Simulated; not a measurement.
Calculated with an electronic-structure code (gas phase, PBE0-D4/def2-TZVP geometries, no zero-point term in ΔE). CCSD(T)/CBS is the MP2 limit (def2-TZVPP, def2-QZVPP) plus CCSD(T) − MP2 in def2-TZVPP, frozen cores. This one scheme is used for every species. DFT in def2-TZVPP. B3LYP here is the variant with VWN-RPA as its local correlation; programs differ in this. One conformer a species, not always the lowest.

Reaction (cleavage of the P–Si bond): `C[SiH](O)P` + `C1N[SiH2]1` → `PN1C[SiH2]1` + `C[SiH2]O`

| level | ΔE (kJ/mol) | difference from CCSD(T)/CBS |
| --- | --- | --- |
| PBE-D4 | 40.0 | 11.1 |
| r2SCAN-D4 | 36.0 | 7.1 |
| PBE0-D4 | 35.9 | 7.0 |
| B3LYP-D4 | 23.3 | -5.6 |
| ωB97X-V | 26.3 | -2.6 |
| ωB97M-V | 26.4 | -2.5 |
| B2PLYP | 23.2 | -5.7 |
| PBE | 40.3 | 11.4 |
| r2SCAN | 36.1 | 7.2 |
| PBE0 | 36.1 | 7.2 |
| B3LYP | 23.9 | -5.0 |
| HF/def2-TZVPP | 6.2 | -22.7 |
| MP2/def2-TZVPP | 23.9 | -5.0 |
| SCS-MP2/def2-TZVPP | 18.0 | -10.9 |
| CCSD/def2-TZVPP | 24.7 | -4.2 |
| CCSD(T)/def2-TZVPP | 27.7 | -1.2 |
| HF/def2-QZVPP | 4.6 | -24.3 |
| MP2/def2-QZVPP | 24.0 | -4.9 |
| SCS-MP2/def2-QZVPP | 18.3 | -10.6 |
| HF/CBS(def2) | 4.4 | -24.5 |
| MP2/CBS(def2) | 25.1 | -3.8 |
| CCSD/CBS(def2) | 25.9 | -3.0 |
| CCSD(T)/CBS | 28.9 | 0 |

Largest T1 diagnostic among the species: 0.013.

From PBE to PBE0 (25 % exact exchange), in def2-TZVPP and without D4, ΔE moves by −4.2 kJ/mol. In def2-TZVPP, CCSD(T) changes the Hartree–Fock value by +21.5 kJ/mol (the triples alone add +3.0 kJ/mol) and MP2 changes it by +17.7 kJ/mol.

CCSD(T)/CBS has its own doubt, a few kJ/mol and more with outer-core shells, so smaller differences from it don't rank the levels.

Wall times of runs on species here (8 to 11 atoms): PBE0-D4/def2-TZVPP single point (4 runs), 2.4 to 4.3 s each on 2 to 4 threads; wB97X-V/def2-TZVPP single point (4 runs), 6 to 12 s each on 2 to 4 threads; B97M-V/def2-TZVPP single point (3 runs), 8 to 19 s each on 2 threads; PBE0-D4/def2-TZVP vibrational analysis (3 runs), 72 s to 3.1 min each on 2 threads. The processor was Arm Neoverse V1 (where recorded). Some hosts were shared, and the program was a development build.
